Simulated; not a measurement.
The numbers below are computed, except where a source is named.
Ds, configuration [Hg] 5f14 6p5 6d10 7s1 (a chosen configuration; the ground configuration is not known).

Code: a radial shooting solver on a logarithmic mesh with Libxc functionals. Model: scalar-relativistic Kohn-Sham, PBE, spin-polarised, spherical densities, finite nucleus; open shells are filled with parallel spins first (spin-orbit coupling, left out, can overturn this in heavy ions); Fermi nuclear charge, rms radius 6.05 fm (estimated from 0.836 A^(1/3) + 0.57 fm).

Energy parts (hartree):
total: -44672.5726
kinetic: 58202.9510
electron-nucleus: -118231.0527
Hartree: 16014.6352
exchange-correlation: -659.1061

Orbitals (lengths in bohr, moments of r in powers of bohr):
| orbital | occ. | eigenvalue (hartree) | <r> |
|---|---|---|---|
| 1s up | 1 | -6722.244 | 0.01016 |
| 1s down | 1 | -6722.240 | 0.01016 |
| 2s up | 1 | -1356.080 | 0.04262 |
| 2s down | 1 | -1356.078 | 0.04262 |
| 2p up | 3 | -1032.319 | 0.04255 |
| 2p down | 3 | -1032.317 | 0.04255 |
| 3s up | 1 | -361.4223 | 0.1111 |
| 3s down | 1 | -361.4203 | 0.1111 |
| 3p up | 3 | -274.7982 | 0.1202 |
| 3p down | 3 | -274.7962 | 0.1202 |
| 3d up | 5 | -220.0704 | 0.1107 |
| 3d down | 5 | -220.0684 | 0.1107 |
| 4s up | 1 | -101.9757 | 0.2371 |
| 4s down | 1 | -101.9727 | 0.2371 |
| 4p up | 3 | -73.92288 | 0.2647 |
| 4p down | 3 | -73.91971 | 0.2647 |
| 4d up | 5 | -53.08663 | 0.2733 |
| 4d down | 5 | -53.08322 | 0.2733 |
| 4f up | 7 | -33.44355 | 0.2601 |
| 4f down | 7 | -33.44033 | 0.2601 |
| 5s up | 1 | -25.80497 | 0.4699 |
| 5s down | 1 | -25.79875 | 0.4699 |
| 5p up | 3 | -16.53059 | 0.5419 |
| 5p down | 3 | -16.52498 | 0.5418 |
| 5d up | 5 | -9.02220 | 0.6135 |
| 5d down | 5 | -9.01486 | 0.6132 |
| 5f up | 7 | -2.13883 | 0.7503 |
| 5f down | 7 | -2.12504 | 0.7489 |
| 6s up | 1 | -4.42343 | 0.9728 |
| 6s down | 1 | -4.39614 | 0.9719 |
| 6p up | 3 | -2.00538 | 1.223 |
| 6p down | 2 | -1.97306 | 1.223 |
| 6d up | 5 | -0.24739 | 1.887 |
| 6d down | 5 | -0.21733 | 1.901 |
| 7s up | 1 | -0.31088 | 2.608 |
| 7s down | 0 | -0.28551 | 2.636 |

The highest occupied level is 6d down at -5.914 eV. The configuration is held as typed, so some empty levels lie below it. The density falls to 0.001 e/bohr^3 at r = 4.39 bohr. Summed over all electrons, <r^2> = 79.51 bohr^2, which gives a Langevin (diamagnetic) susceptibility term of -63 x 10^-6 cm^3/mol. The electron density at the nucleus is 3.363e+07 e/bohr^3 (large components only). The spin density at the nucleus is 1261 e/bohr^3 (1s -6, 2s 5, 3s 5, 4s 2, 5s 5, 6s -44, 7s 1294). Spin moment in Bohr magnetons: 2.

Run time: the run behind this took 0.37 s of wall time on one thread (processor not recorded).
